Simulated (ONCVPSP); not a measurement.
# Plane-wave convergence, ONCV potential for boron

boron, optimised norm-conserving Vanderbilt (ONCV), made with ONCVPSP 4.0.1 (PBE, scalar-relativistic). Core [He], reference 2s2 (charge +1). Waves: 2s: rc 1.55 bohr, ncon 4, nbas 8, qcut 4.5 1/bohr, local; p scattering state at 0.38 Ha: rc 1.70 bohr, ncon 3, nbas 8, qcut 4.9 1/bohr, 2 projectors, debl 3.7 Ha. Local part: the s channel. Core correction: Teter function, fcfact 1.5, rcfact 1.4.

In the p channel the program set the typed energies aside and used 0.050, 3.750 Ha.

**Question.** For each optimised wave give the share of its norm inside rc, the residual kinetic energy above qcut (Ha) and the cutoffs (Ha) for errors of 10, 1, 0.1 and 0.01 mHa per electron.

**Answer.**

```csv
wave,norm inside rc,residual KE,10 mHa,1 mHa,0.1 mHa,0.01 mHa
2s,0.428,8.7e-04,5.8,9.9,55.4,72.8
p projector 1,0.150,4.1e-04,7.3,10.8,33.6,92.8
p projector 2,0.127,2.4e-02,14.2,68.2,120.2,not reached
```

The occupied waves need 9.9 Ha and 55 Ha for 1 and 0.1 mHa. The cutoffs count occupied waves only; projector 2 of the p channel, the hardest unoccupied one, needs 68 Ha at the loose tolerance.

Cost: the ONCVPSP run behind this took 1.7 s of wall time on one thread (processor not recorded).
